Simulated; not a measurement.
A set of 12 reactions (ligand exchange), with CCSD(T)/CBS values in kJ/mol:

```json
{"reaction": "`[SiH3][SiH2][SiH2][SiH2][SiH2][SiH3]` + H₂S → `[SiH3][SiH2]S` + `[SiH3][SiH2][SiH2][SiH3]`", "ΔE": "-35.0"}
{"reaction": "`C[CH2][Sn][CH2]C` + HCl → `C[CH2][Sn][Cl]` + `CC`", "ΔE": "-177.0"}
{"reaction": "`[SiH3]N([SiH3])[Si]S` + NH₃ → `N[Si]N([SiH3])[SiH3]` + H₂S", "ΔE": "-7.0"}
{"reaction": "`BOC(C)[SiH3]` + `C[O][Zn][OH]` → `C[O][Zn][O][SiH3]` + `BOCC`", "ΔE": "-128.8"}
{"reaction": "`FCO[SiH2]BCl` + H₂Se → `FCO[SiH2][SeH]` + `BCl`", "ΔE": "-94.1"}
{"reaction": "`OC(O)N[SiH3]` + `[OH][Ge][F]` → `[F][Ge][O][SiH3]` + `NC(O)O`", "ΔE": "-58.6"}
{"reaction": "`CN([SiH2]O)[SiH](O)F` + `C[SeH]` → `C[Se][SiH](O)F` + `CN[SiH2]O`", "ΔE": "13.2"}
{"reaction": "`B[Se]C` + `COCN` → `BNCOC` + `C[SeH]`", "ΔE": "-42.5"}
{"reaction": "`C[O][In]([CH3])[O]C` + NH₃ → `C[O][In]([CH3])[NH2]` + CH₃OH", "ΔE": "16.8"}
{"reaction": "`OC[SiH2][TeH]` + H₂S → `OC[SiH2]S` + H₂Te", "ΔE": "-1.0"}
{"reaction": "`C[O][Zr]([CH3])([OH])[Cl]` + `CCNCC` → `CC[N](CC)[Zr]([OH])([Cl])[O]C` + CH₄", "ΔE": "-123.7"}
{"reaction": "`N=C(F)[SiH3]` + `[OH][Al]([F])[F]` → `[F][Al]([F])[O][SiH3]` + `N=CF`", "ΔE": "-116.4"}
```

Program: an electronic-structure code. Geometries: PBE0-D4/def2-TZVP. ΔE: electronic, gas phase. CCSD(T)/CBS is the MP2 limit (def2-TZVPP, def2-QZVPP) plus CCSD(T) − MP2 in def2-TZVPP, frozen cores. This one scheme is used for every species. DFT in def2-TZVPP. def2 core potentials past Kr. For Ge, In, Se, Sn, Te, Zr outer-core shells are correlated without core-valence functions, which leaves a few kJ/mol of doubt a bond. Scalar relativity is left out up to krypton. Each species was taken in one conformer, which may not be the lowest. Close contacts that the SMILES don't draw, and that count in the energies: H···Zr 2.60 Å in `CC[N](CC)[Zr]([OH])([Cl])[O]C`.

Task: Give the mean, mean absolute and largest difference (level minus CCSD(T)/CBS, kJ/mol) for: PBE-D4, PBE0-D4, ωB97X-V, B2PLYP, r2SCAN, PBE0, HF/def2-TZVPP, CCSD/def2-TZVPP, CCSD(T)/def2-TZVPP, HF/def2-QZVPP, MP2/def2-QZVPP, SCS-MP2/def2-QZVPP, MP2/CBS(def2), CCSD/CBS(def2). (Estimate.)

Result: the program gave:
| level | mean | mean absolute | largest |
| --- | --- | --- | --- |
| PBE-D4 | 5.8 | 8.5 | 19.8 |
| PBE0-D4 | 2.4 | 4.9 | 8.6 |
| ωB97X-V | -0.9 | 3.5 | -7.3 |
| B2PLYP | -3.4 | 4.8 | -11.8 |
| r2SCAN | -0.2 | 3.6 | -13.6 |
| PBE0 | 1.0 | 6.3 | 17.5 |
| HF/def2-TZVPP | -12.2 | 17.7 | -35.1 |
| CCSD/def2-TZVPP | -1.8 | 4.4 | -7.3 |
| CCSD(T)/def2-TZVPP | -0.1 | 3.3 | 7.6 |
| HF/def2-QZVPP | -12.7 | 18.5 | -36.6 |
| MP2/def2-QZVPP | -2.6 | 3.1 | -11.0 |
| SCS-MP2/def2-QZVPP | -4.1 | 4.3 | -10.4 |
| MP2/CBS(def2) | -2.4 | 3.7 | -11.1 |
| CCSD/CBS(def2) | -1.7 | 3.0 | 7.8 |

The largest T1 diagnostic in the set is 0.017, for `C[O][Zn][OH]` (customary mark 0.02).

CCSD(T)/CBS is a level of theory with its own doubt, and the functionals carry their triple-zeta basis error, so these figures describe this set and don't rank the functionals.

Wall times of runs on species here (2 to 24 atoms): PBE-D4/def2-TZVPP single point (44 runs), 0.2 to 9.5 s each on 2 to 4 threads, plus one NVIDIA H100 GPU for 8 of the runs; PBE0-D4/def2-TZVPP single point (44 runs), 0.2 to 8.5 s each on 2 to 4 threads, plus one NVIDIA H100 GPU for 8 of the runs; CCSD(T)/def2-QZVPP single point (12 runs), 0.95 s to 5.7 min each on 2 threads, plus one NVIDIA H100 GPU for 2 of the runs; MP2/def2-QZVPP single point (30 runs), 3.6 to 76 s each on 2 to 4 threads, plus one NVIDIA H100 GPU for 7 of the runs; CCSD(T)/def2-TZVPP single point (42 runs), 0.25 s to 18 min each on 2 to 4 threads, plus one NVIDIA H100 GPU for 10 of the runs; PBE0-D4/def2-TZVP vibrational analysis (31 runs), 1.5 s to 7.4 min each on 2 to 4 threads, plus one NVIDIA H100 GPU for 3 of the runs. They ran on various AMD EPYC, Arm Neoverse and Intel Xeon processors (where recorded). Some hosts and some GPUs were shared with other jobs. The program was a development build.
